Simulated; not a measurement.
One composition, many first guesses: Cl2H4OSi2, drawn as O[Si]([SiH3])(Cl)Cl. Multiplicity 1 throughout.

Start A:

```xyz
9

O     -1.6455    -0.2425    -1.2307
Si    -0.8891    -0.0108     0.2926
Si     1.3063     0.2801     0.0025
Cl    -1.2148    -1.6889     1.5021
Cl    -1.6953     1.6840     1.2199
H     -1.2156    -1.0528    -1.6041
H      1.6952     1.5986     0.5240
H      1.6220     0.2039    -1.4314
H      2.0368    -0.7716     0.7251
```
Charge 0, spin multiplicity 1.

Method: PBE0/def2-TZVP, restricted.

```json
[
 {"": "A", "start": "torsions set: H6-O1-Si2-Cl4 = -60 deg, Cl4-Si2-Si3-H7 = -120 deg", "first stationary point": "minimum", "final structure": "same bonds", "point group; torsions H6-O1-Si2-Cl4, Cl4-Si2-Si3-H7 (°)": "Cs; 59, -178", "ΔE (kcal/mol)": "0.0"},
 {"": "B", "start": "torsions set: H6-O1-Si2-Cl4 = -60 deg, Cl4-Si2-Si3-H7 = -60 deg", "first stationary point": "minimum", "final structure": "same bonds", "point group; torsions H6-O1-Si2-Cl4, Cl4-Si2-Si3-H7 (°)": "Cs; 58, -59", "ΔE (kcal/mol)": "0.0"},
 {"": "C", "start": "force-field geometry of the drawing", "first stationary point": "minimum", "final structure": "same bonds", "point group; torsions H6-O1-Si2-Cl4, Cl4-Si2-Si3-H7 (°)": "Cs; 58, 61", "ΔE (kcal/mol)": "0.0"},
 {"": "D", "start": "torsions set: H6-O1-Si2-Cl4 = 180 deg, Cl4-Si2-Si3-H7 = -60 deg", "first stationary point": "minimum", "final structure": "same bonds", "point group; torsions H6-O1-Si2-Cl4, Cl4-Si2-Si3-H7 (°)": "Cs; 58, -59", "ΔE (kcal/mol)": "0.0"},
 {"": "E", "start": "torsions set: H6-O1-Si2-Cl4 = 60 deg, Cl4-Si2-Si3-H7 = 0 deg", "first stationary point": "first-order saddle (Cs; mode on H; against the end: another conformation, H–Si–Si–O torsions 0/120° against 60/180°)", "final structure": "same bonds", "point group; torsions H6-O1-Si2-Cl4, Cl4-Si2-Si3-H7 (°)": "Cs; 58, 61", "ΔE (kcal/mol)": "0.0"}
]
```

A symmetric start tends to keep its symmetry and may stop on a saddle point; such points were followed down their imaginary modes. ΔE is the electronic energy of the final structure above the lowest one found. Bonds are judged by distance (1.2 times the sum of covalent radii, 1.32 for bridging hydrogen, 1.5 where pieces are held stiffly; atoms across a flat four-ring of two O, N, S or halogen bridges, and doubly bridged s-block atoms, are not joined). These are local relaxations, not a global search.
